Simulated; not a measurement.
The numbers below are computed, except where a source is named.
Kr30+, 6 electrons, occupied as [He] 2s2 2p2.

Code: a radial shooting solver on a logarithmic mesh with Libxc functionals. Model: scalar-relativistic Kohn-Sham, LDA (Slater exchange, Perdew-Wang correlation), spin-polarised, spherical densities, point nucleus; open shells are filled with parallel spins first.

Energy parts (eV):
total: -50539.945
kinetic: 52084.160
electron-nucleus: -105802.436
Hartree: 4155.821
exchange-correlation: -977.490

Orbitals (lengths in bohr, moments of r in powers of bohr; r(90%) holds 90 % of the orbital's charge):
| orbital | occ. | eigenvalue (eV) | <r^4> | r(90%) |
|---|---|---|---|---|
| 1s up | 1 | -16247.89 | 0.00001364 | 0.0740 |
| 1s down | 1 | -16228.70 | 0.00001358 | 0.0739 |
| 2s up | 1 | -3639.214 | 0.002045 | 0.265 |
| 2s down | 1 | -3609.241 | 0.002078 | 0.266 |
| 2p up | 2 | -3490.082 | 0.001352 | 0.239 |
| 2p down | 0 | -3453.611 | 0.001382 | 0.240 |

The highest occupied level is 2p up at -3490.1 eV. Spin moment in Bohr magnetons: 2. The density falls to 0.001 e/bohr^3 at r = 0.59 bohr. For comparison, the ionisation energy in NIST's Atomic Spectra Database is 3584 eV (semi-empirical). In exact Kohn-Sham theory the highest level is minus the ionisation energy, but local and semilocal functionals leave it too shallow, through self-interaction and a potential that decays too fast; potentials with the right tail come closer.

Time and hardware: the run behind this needed 0.07 s on one thread (processor not recorded).
